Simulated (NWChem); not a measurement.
```csv
,SMILES,formula,geometry optimised at
A,[I][Al]([I])[I],AlI3,PBE0/def2-SVP
B,[NH2][Hf]([NH2])([F])[F],HfN2H4F2,PBE0/def2-SVP
C,[F][Pb][Cl],"PbClF, singlet",PBE0/def2-SVP
D,C#CC=C(Cl)Cl,C4H2Cl2,PBE0/def2-SVP
```

Task: Rank by dipole moment, lowest first, as NWChem gives it at HCTH/407/def2-SVP; def2 core potentials past Kr. Flexible species stand in one conformer each, which need not be the lowest.

Result: A (0.00 D), D (0.63 D), B (2.71 D), C (4.39 D)
